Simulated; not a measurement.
All-electron atom: Sn V in [Kr] 4d10. All-electron calculation, Dirac Kohn-Sham, PBE, spin-unpolarised, spherical densities, point nucleus. Program: a radial shooting solver on a logarithmic mesh with Libxc functionals.

Normalised radial functions P(r) = r R(r) (large component), r in bohr:

r           4p3/2    4d5/2
0.003585   0.0079   0.0001
0.004743   0.0132   0.0001
0.006275   0.0221   0.0003
0.008303   0.0364   0.0007
0.01107    0.0598   0.0017
0.01465    0.0946   0.0036
0.01939    0.1454   0.0077
0.02565    0.2143   0.0160
0.03394    0.2987   0.0323
0.04527    0.3868   0.0639
0.0599     0.4407   0.1177
0.07925    0.4109   0.2030
0.1049     0.2429   0.3208
0.1399    -0.0856   0.4554
0.1851    -0.4596   0.5447
0.2448    -0.6693   0.5080
0.324     -0.4861   0.2700
0.4321     0.1340  -0.1767
0.5717     0.8413  -0.6665
0.7564     1.2089  -0.9953
1.001      1.0615  -1.0211
1.335      0.6200  -0.7824
1.766      0.2471  -0.4601
2.337      0.0624  -0.1993
3.092      0.0088  -0.0578
4.124      0.0005  -0.0092
5.457      0.0000  -0.0007
7.22       0.0000  0.0000

4p3/2: eigenvalue -129.64 eV, 2 radial nodes at r = 0.131, 0.410 bohr, <r> = 0.893 bohr, 90 % of the charge inside 1.31 bohr. 4d5/2: eigenvalue -67.234 eV, 1 radial node at r = 0.390 bohr, <r> = 1.07 bohr, 90 % of the charge inside 1.65 bohr.

Timing: the run behind this took 0.18 s (wall time) on one thread (processor not recorded).
